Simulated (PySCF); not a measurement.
## Checking a proposed structure

A compound C₆H₈N₂O gives the data below (simulated from a calculation) and was assigned the structure `CCOc1cnccn1`.

$^{13}$C{$^{1}$H} NMR (computed): δ 160.1 (CH), 160.0 (CH2), 153.0 (CH), 142.5 (CH), 81.4 (CH), 56.0 (CH).

$^{1}$H NMR (500 MHz, computed): δ 8.27 (d, 1H), 8.17 (d, 1H), 7.62 (d, 1H), 6.85 (m, 1H), 6.27 (m, 1H), 4.96 (br, 1H), 4.91 (m, 1H), 4.42 (m, 1H).

Computational details: GIAO PBE0/pcSseg-1 shieldings, coordinates at the GFN2-xTB level, in PySCF (no solvent model, relativity neglected, one conformer).

Referencing at the same level of theory: TMS for $^{1}$H (σref 31.72), $^{13}$C (σref 186.93).

Q: Compare with the shifts computed for the proposed structure, pairing carbons in order of shift.

A: Atom-mapped SMILES (the numbers label the heavy atoms): `[CH3:1][CH2:2][O:3][c:4]1[cH:5][n:6][cH:7][cH:8][n:9]1`. Hydrogens are named by the atom that carries them.

| atom | computed for proposal | given list | difference |
| --- | --- | --- | --- |
| C4 | 167.0 | 160.1 | +6.9 |
| C8 | 147.6 | 160.0 | -12.4 |
| C7 | 142.0 | 153.0 | -11.0 |
| C5 | 139.9 | 142.5 | -2.6 |
| C2 | 66.2 | 81.4 | -15.2 |
| C1 | 16.6 | 56.0 | -39.4 |

The rms difference is 18.8 ppm and the largest -39.4 ppm at C1 (methyl carbon). The carbon types in order of shift don't match either: C, CH, CH, CH, CH2, CH3 for the proposal against CH, CH2, CH, CH, CH, CH in the data. The proposal doesn't fit.

Q: Which isomer fits?

A: SMILES C=N[C@@H]1C=C[C@H]1NC=O.

- Carbon types of the structure: 5 × CH, 1 × CH2, leaving 1 H on heteroatoms.
- δC 160.1: amide carbonyl carbon; lone-pair donation from the attached heteroatom keeps it upfield of a ketone carbonyl.
- δC 160.0: C=N carbon.
- δC 153.0, 142.5: alkene CH; an sp2 carbon of a C=C bond.
- δC 81.4, 56.0: allylic sp3 CH bonded to N; pulled downfield by the heteroatom.

Other isomers checked: COc1cc(C)cnn1 (rms 21.1 ppm); Cc1cnn(C)c1C=O (rms 27.9 ppm).

This is the structure that produced the data.

The OH or NH signal is concentration- and solvent-dependent in practice; the value given is the gas-phase one. Amide-type NH protons are broadened by 14N but still split neighbouring CH signals. Shifts are as computed. Against solution values, carbons near 30 ppm lie about +3 ppm off and those near 130 ppm about +5 ppm. Of 1211 compounds with measured shifts, 218 miss one by over three times the rms of a fit or turn the order of signals round; such compounds aren't used in these exercises. Hydrogen bonding in solution deshields acid and N–H amide carbonyl carbons by as much as 10 ppm beyond these values. Multiplicities follow the n + 1 count of equivalent neighbours, as no J values were calculated; m marks all less simple cases, F and P coupling included.

Cost: 4 timed runs behind this (PBE0/pcSseg-1 NMR shielding; inputs of 17 atoms) took 52 to 85 s of wall time each, on one thread of Intel Xeon (where recorded). Some hosts were shared with other jobs, which can slow a run.
